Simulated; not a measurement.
Relaxation path of [Ti(OH)4]+ (intended: bonds 4 H–O, 4 O–Ti) (bond O4-H5 stretched by 1.4 A). Method: PBE0/def2-TZVP, unrestricted.

```xyz
9

Ti     0.0099    -0.2172    -0.1326
O      1.3524    -0.5010    -1.1750
H      2.2828    -0.3053    -1.2981
O      0.4939    -0.0760     1.5193
H      0.6469     1.8430     2.8877
O     -0.7377     1.2966    -0.5592
H     -1.2760     1.4276    -1.3463
O     -1.1856    -1.4709    -0.2973
H     -1.5867    -1.9969     0.4016
```
Charge +1, spin multiplicity 2.

Energy above the end point at the optimiser's evaluations (trial steps that it rejected included):

```json
[
 {"evaluation": "1", "kcal/mol": "143.53"},
 {"evaluation": "2", "kcal/mol": "124.54"},
 {"evaluation": "3", "kcal/mol": "104.35"},
 {"evaluation": "4", "kcal/mol": "75.43"},
 {"evaluation": "5", "kcal/mol": "39.33"},
 {"evaluation": "6", "kcal/mol": "24.02"},
 {"evaluation": "7", "kcal/mol": "6.79"},
 {"evaluation": "8", "kcal/mol": "4.37"},
 {"evaluation": "9", "kcal/mol": "2.59"},
 {"evaluation": "10", "kcal/mol": "1.75"},
 {"evaluation": "11", "kcal/mol": "1.26"},
 {"evaluation": "12", "kcal/mol": "0.84"},
 {"evaluation": "13", "kcal/mol": "0.62"},
 {"evaluation": "14", "kcal/mol": "0.47"},
 {"evaluation": "15", "kcal/mol": "2.02"},
 {"evaluation": "16", "kcal/mol": "0.23"},
 {"evaluation": "17", "kcal/mol": "0.08"},
 {"evaluation": "18", "kcal/mol": "0.06"},
 {"evaluation": "19", "kcal/mol": "0.02"},
 {"evaluation": "20", "kcal/mol": "0.01"},
 {"evaluation": "21", "kcal/mol": "0.00"},
 {"evaluation": "22", "kcal/mol": "0.00"},
 {"evaluation": "23", "kcal/mol": "0.00"},
 {"evaluation": "24", "kcal/mol": "0.00"}
]
```

Distances along the way (Å):

```
evaluation  O4–H5  Ti1–O2  Ti1–O6
----------  -----  ------  ------
1            2.36    1.72    1.74
5            1.17    1.91    1.91
10           0.96    1.92    1.85
14           0.97    1.89    1.88
19           0.96    1.89    1.88
24           0.96    1.89    1.89
```

Outcome: the intended bonds are there; minimum (C2). The multiplicity was held at 2; other spin states were not compared, and one may lie lower. <S²> = 0.78.
